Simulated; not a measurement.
Reactions of `[AlH2][SiH2][O][AlH][SiH3]`.

Isolated molecules relaxed with PBE0-D4/def2-TZVP; ΔE leaves out vibrations. CCSD(T)/CBS adds triple-zeta CCSD(T) − MP2 to the extrapolated MP2 energy (def2 sets, frozen cores). This one scheme is used for every species. DFT in def2-TZVPP. B3LYP here is the variant with VWN-RPA as its local correlation; programs differ in this. For Ge outer-core shells are correlated without core-valence functions, which leaves a few kJ/mol of doubt a bond. Scalar relativity is left out up to krypton. One conformer a species, not always the lowest. Close contacts that the SMILES don't draw, and that count in the energies: H···Al 1.82 Å in `[AlH2][SiH2][O][AlH][SiH3]`.

| reaction | B3LYP-D4 (kcal/mol) | r2SCAN-D4 (kcal/mol) | CCSD(T)/CBS(def2) (kcal/mol) |
| --- | --- | --- | --- |
| `[AlH2][SiH2][O][AlH][SiH3]` + `SBS` → `[AlH2][S]BS` + `[SiH3][O][AlH][SiH3]` | -17.6 | -10.5 | -15.5 |
| `[AlH2][SiH2][O][AlH][SiH3]` + GeH₄ → `[SiH3][AlH][GeH3]` + `O[SiH2][AlH2]` | 42.5 | 48.5 | 44.4 |
| `[AlH2][SiH2][O][AlH][SiH3]` + HCl → `[AlH2][SiH2]Cl` + `[OH][AlH][SiH3]` | 11.3 | 17.3 | 13.8 |
| `[AlH2][SiH2][O][AlH][SiH3]` + `OBN[SiH3]` → `OBN([SiH3])[SiH3]` + `[AlH2][O][SiH2][AlH2]` | 0.2 | 8.7 | 2.7 |
| `[AlH2][SiH2][O][AlH][SiH3]` + `OC[SiH](F)F` → `F[SiH](F)C[O][AlH2]` + `[SiH3][O][AlH][SiH3]` | -27.9 | -19.3 | -24.2 |
| `[AlH2][SiH2][O][AlH][SiH3]` + `BS` → `B[S][AlH2]` + `[SiH3][O][AlH][SiH3]` | -16.8 | -9.9 | -15.2 |
| `[AlH2][SiH2][O][AlH][SiH3]` + `C#N` → `N#[C][AlH2]` + `[SiH3][O][AlH][SiH3]` | -10.1 | -2.5 | -7.5 |
| `[AlH2][SiH2][O][AlH][SiH3]` + `C[O][Zn][OH]` → `C[O][Zn][O][SiH3]` + `[AlH2][O][SiH2][AlH2]` | -14.2 | -5.4 | -11.3 |
| `[AlH2][SiH2][O][AlH][SiH3]` + `[SiH3]N[SiH3]` → `[AlH2][N]([SiH3])[SiH3]` + `[SiH3][O][AlH][SiH3]` | -18.5 | -11.3 | -16.2 |
| `[AlH2][SiH2][O][AlH][SiH3]` + `NCCO` → `OCCN[SiH3]` + `[AlH2][O][SiH2][AlH2]` | -0.1 | 8.7 | 3.7 |

Largest T1 diagnostic: 0.017, for `C[O][Zn][OH]`.

Wall-clock times of runs on species here (2 to 14 atoms): PBE0-D4/def2-TZVPP single point (25 runs), 0.2 to 13 s each on 2 to 4 threads, plus one NVIDIA H100 GPU for one of the runs; PBE0-D4/def2-TZVP vibrational analysis (21 runs), 1.5 s to 7.1 min each on 2 to 4 threads, plus one NVIDIA H100 GPU for one of the runs. They ran on various AMD EPYC, Arm Neoverse and Intel Xeon processors (where recorded). Some hosts and some GPUs were shared with other jobs. The program was a development build.
